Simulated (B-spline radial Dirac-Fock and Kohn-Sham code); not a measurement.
## Ionisation of each subshell: Bh⁷³⁺

System: Bh⁷³⁺, configuration [Ar] 3d10 4s2 4p4 (predicted ground configuration); nuclear rms radius 5.9733 fm (A = 270).

Model: relaxed Dirac-Fock hole states (ΔSCF) with Breit and QED corrections and a finite nucleus. Program: an atomic code on a B-spline grid. Correlation and solid-state effects are left out. Energies are counted from the vacuum level. Subshells whose hole state is unreliable or did not converge are left out.

All terms are in eV, carry their sign (relaxation lowers the binding energy) and add up to the binding energy; ⟨r⟩ is the mean radius of the orbital in the initial state.

| subshell | −ε (Koopmans) | relaxation | Gaunt | retardation | QED | binding energy | ⟨r⟩ (bohr) |
| --- | --- | --- | --- | --- | --- | --- | --- |
| K (1s) | 175254.9 | -73.40 | -919.62 | 89.43 | -445.25 | 173906.1 | 0.011 |
| L1 (2s) | 39005.9 | -26.90 | -125.41 | 10.70 | -82.42 | 38781.8 | 0.044 |
| L2 (2p1/2) | 37990.6 | -33.43 | -204.23 | 15.59 | -14.21 | 37754.4 | 0.035 |
| M1 (3s) | 13820.7 | -5.70 | -29.81 | 2.98 | -19.61 | 13768.6 | 0.114 |
| M2 (3p1/2) | 13363.3 | -6.84 | -46.16 | 3.05 | -4.04 | 13309.3 | 0.106 |
| M4 (3d3/2) | 10584.0 | -6.65 | -20.48 | 2.16 | 0.99 | 10560.0 | 0.108 |
| M5 (3d5/2) | 10199.9 | -5.80 | -14.96 | 2.37 | 0.13 | 10181.6 | 0.114 |
| N1 (4s) | 6685.6 | -0.71 | -10.52 | 1.21 | -6.67 | 6668.9 | 0.228 |
| N2,3 (4p) | 5988.7 | -0.67 | -11.30 | 2.22 | -1.37 | 5977.5 | 0.252 |

For the deepest level, K (1s), the Breit terms make up -0.477 % of the binding energy, QED -0.256 % and orbital relaxation -0.042 %.

Spin-orbit splittings: 3d 378.3 eV.

Going to the tabulated ground configuration of the next ion removes an electron from N2,3 (4p), computed at 5977.5 eV. NIST lists 5740 ± 90 eV as the ionisation energy of this species (theoretical), -237.53 eV from the computed value. Where a p, d or f shell is open in either ion the computed value averages over both j values and all terms, while the table refers to the lowest levels; that difference holds spin-orbit splitting (largest in heavy or highly charged ions), term energies where several electrons share open shells, and correlation, and it can reach 10 % or more.
